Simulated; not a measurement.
`CSC(C)(C)C` + `O[Si]Cl` → `CC(C)(C)O[Si]Cl` + CH₃SH  (substitution at a C–S bond)

Isolated molecules relaxed with PBE0-D4/def2-TZVP; ΔE leaves out vibrations. CCSD(T)/CBS adds triple-zeta CCSD(T) − MP2 to the extrapolated MP2 energy (def2 sets, frozen cores). This one scheme is used for every species. DFT in def2-TZVPP. B3LYP here is the variant with VWN-RPA as its local correlation; programs differ in this. One conformer a species, not always the lowest.

| level | ΔE (eV) |
| --- | --- |
| PBE-D4 | 0.26 |
| B3LYP-D4 | 0.17 |
| ωB97M-V | 0.25 |
| HF/def2-SVP | -0.07 |

**Question.** What does CCSD(T)/CBS give? (Estimate.)

**Answer.** Computed: +0.30 eV. The listed levels differ from it by -0.04, -0.13, -0.05, -0.37 eV.

Largest T1 diagnostic among the species: 0.014.

Leaving LDA and LC-ωPBE aside and taking each functional with its dispersion term where it has one, the values, not all of them listed here, spread over 0.16 eV, from CAM-B3LYP-D4 to PBE-QIDH. At CCSD(T), def2-SVP lies −0.23 eV from the extrapolated value and def2-TZVPP −0.04 eV. In def2-TZVPP, CCSD(T) changes the Hartree–Fock value by +0.17 eV (the triples alone add +0.02 eV) and MP2 changes it by +0.27 eV.

CCSD(T)/CBS has its own doubt, a few kJ/mol and more with outer-core shells, so smaller differences from it don't rank the levels.

Wall times of runs on species here: PBE0-D4/def2-TZVP vibrational analysis (3 runs), 7.5 s to 2.6 min each. They ran on 2 to 4 threads of AMD EPYC 7R13 or Intel Xeon 6975P-C (where recorded), plus one NVIDIA H100 GPU for one of the runs. Some shared hosts and GPUs; development build.
